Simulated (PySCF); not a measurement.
Two structures of CH8FNSi, singlet, reached by relaxing down either side of one saddle point (PBE0-D4/def2-TZVP). Energies are electronic, without zero-point energy. Program: PySCF 2.14 with density fitting (its default auxiliary sets; JK sets also for MP2 and CCSD(T)). Basis: def2-TZVPP and def2-QZVPP. Cores are frozen in the correlated methods. Extrapolation: Hartree–Fock as exp(−7.88 √X), correlation as X^−2.97. First:

Si1  (-0.875, -0.083, -0.419)
N2  (-0.040, -1.317, 0.520)
H3  (-1.516, -0.655, -1.638)
H4  (-1.944, 0.427, 0.476)
C5  (0.354, 1.228, -0.884)
H6  (0.834, -0.472, 1.662)
F7  (1.337, 0.081, 2.265)
H8  (-0.643, -1.966, 1.009)
H9  (0.654, -1.855, 0.013)
H10  (0.831, 1.629, 0.013)
H11  (1.133, 0.823, -1.535)
H12  (-0.136, 2.044, -1.419)
(Å)

Second:

Si1  (-0.861, 0.822, 0.752)
N2  (0.579, -1.989, -0.446)
H3  (-1.897, -0.120, 0.261)
H4  (-1.522, 1.911, 1.520)
C5  (0.190, 1.494, -0.612)
H6  (0.787, -1.867, 0.538)
F7  (0.049, 0.025, 1.818)
H8  (-0.182, -2.654, -0.509)
H9  (1.389, -2.421, -0.875)
H10  (0.971, 2.152, -0.224)
H11  (0.650, 0.664, -1.151)
H12  (-0.425, 2.071, -1.309)
(Å)

Which bonds change from the first to the second?

CH₇NSi ([CH3][SiH2][NH2]) + HF → CH₅FSi ([CH3][SiH2][F]) + NH₃; bonds formed: Si1–F7, N2–H6; bonds broken: Si1–N2, H6–F7.

Give the saddle point's structure and its height above each. (An estimate is asked for; the value comes from the calculation.)

The calculation gives: 18.69 kcal/mol above the first and 32.50 kcal/mol above the second (CCSD(T) at an estimated basis limit (MP2 extrapolated from triple and quadruple zeta, plus CCSD(T) − MP2 in triple zeta)).
| atom | x (Å) | y (Å) | z (Å) |
| --- | --- | --- | --- |
| Si1 | -0.6796 | 0.1628 | 0.0149 |
| N2 | -0.0198 | -1.5458 | 0.3711 |
| H3 | -1.5703 | -0.2194 | -1.1441 |
| H4 | -1.6489 | 0.5789 | 1.0484 |
| C5 | 0.5310 | 1.3462 | -0.7524 |
| H6 | 0.5517 | -1.0375 | 1.2247 |
| F7 | 0.6745 | 0.1527 | 1.7150 |
| H8 | -0.7244 | -2.2137 | 0.6586 |
| H9 | 0.5434 | -1.9512 | -0.3659 |
| H10 | 1.0308 | 1.9454 | 0.0064 |
| H11 | 1.2953 | 0.7917 | -1.3066 |
| H12 | 0.0162 | 1.9897 | -1.4701 |

No T1 diagnostic of these runs exceeds 0.012.

Steps of this kind, hydrogen fluoride cutting a network bond, underlie vapour etching and the fluorination step of atomic layer etching.

Labels in which every atom is bracketed show which atoms are joined, not bond orders.

For scale, one of the runs: CCSD(T)/def2-TZVPP, 247 basis functions, launched by `OMP_NUM_THREADS=4 python run.py`. Hardware: 4 CPU threads of an Intel Xeon, shared host. Wall time 28 min; peak host memory 5.3 GiB.
